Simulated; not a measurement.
Values are calculated unless marked as measured or tabulated.
Effect of the nuclear size on neutral tennessine, [Rn] 5f14 6d10 7s2 7p5. Code: a radial shooting solver on a logarithmic mesh with Libxc functionals. Model: Dirac Kohn-Sham, exchange-only LDA, spin-unpolarised, spherical densities, finite nucleus; open shells are shared between the two j in proportion to 2j + 1; Fermi nuclear charge, rms radius 6.13 fm. The rms radius is varied about that value; shifts are against it.

| rms radius (fm) | total energy shift (eV) | density at nucleus (e/bohr^3) | 1s1/2 shift (meV) | 2s1/2 shift (meV) | 6s1/2 shift (meV) | 6p1/2 shift (meV) | 7s1/2 shift (meV) | 7p1/2 shift (meV) | 7p3/2 shift (meV) |
|---|---|---|---|---|---|---|---|---|---|
| 5.2586 | -1210 | 6.484e+07 | -418000 | -95000 | -540 | -98.6 | -88.5 | -10.3 | 3.21 |
| 5.7428 | -536 | 5.913e+07 | -185000 | -42100 | -239 | -43.8 | -39.1 | -4.59 | 1.43 |
| 6.1289 | 0 | 5.524e+07 | 0.000 | 0.000 | 0.000 | 0.000 | 0.000 | 0.000 | 0.000 |
| 6.4966 | 510 | 5.196e+07 | 176000 | 39900 | 227 | 41.7 | 37.1 | 4.38 | -1.36 |
| 6.8215 | 959 | 4.937e+07 | 331000 | 75000 | 426 | 78.6 | 69.7 | 8.26 | -2.56 |

Slopes of the eigenvalues against <r^2> in GHz/fm^2, as finite differences over the two radii next to the reference (eigenvalue slopes, not the field-shift constants of lines): 1s1/2 9470000, 2s1/2 2150000, 6s1/2 12200, 6p1/2 2240, 7s1/2 2000, 7p1/2 235, 7p3/2 -73.0.

Timing: 5 timed runs behind this took 0.17 to 0.19 s of wall time each (median 0.18 s), on one thread (processor not recorded).
